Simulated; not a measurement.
`OC(F)(S)[SiH2]Cl` + SiH₄ → `OC(F)([SiH3])S` + `[SiH3]Cl`  (formal exchange of groups at a C–Si bond)

Calculated with an electronic-structure code (gas phase, PBE0-D4/def2-TZVP geometries, no zero-point term in ΔE). CCSD(T)/CBS adds triple-zeta CCSD(T) − MP2 to the extrapolated MP2 energy (def2 sets, frozen cores). This one scheme is used for every species. One conformer a species, not always the lowest.

| species | CCSD(T)/CBS(def2) energy (Eh) |
| --- | --- |
| `OC(F)(S)[SiH2]Cl` | -1362.08896 |
| SiH₄ | -291.46306 |
| `OC(F)([SiH3])S` | -902.85713 |
| `[SiH3]Cl` | -750.69636 |

Problem. Work out ΔE.

Solution. ΔE = (-902.85713) + (-750.69636) − (-1362.08896) − (-291.46306) = -0.00147 Eh = -3.9 kJ/mol.

Largest T1 diagnostic among the species: 0.013.

The D4 term adds +4.3 kJ/mol with B3LYP and +2.5 kJ/mol with PBE0; it sums over pairs of atoms, weighted by their polarisabilities, and B3LYP, whose exchange is more repulsive, gets the larger term. In def2-TZVPP, CCSD(T) changes the Hartree–Fock value by +9.0 kJ/mol (the triples alone add +1.4 kJ/mol) and MP2 changes it by +9.5 kJ/mol.

B3LYP here is the variant with VWN-RPA as its local correlation; programs differ in this.

Wall times of runs on species here (5 to 10 atoms): PBE0-D4/def2-TZVPP single point (4 runs), 0.45 to 4.1 s each; CCSD(T)/def2-TZVPP single point (4 runs), 1 s to 4.9 min each. They ran on 2 to 4 threads of Arm Neoverse V2 (where recorded). Some hosts were shared, so the times are rough. The program was a development build.
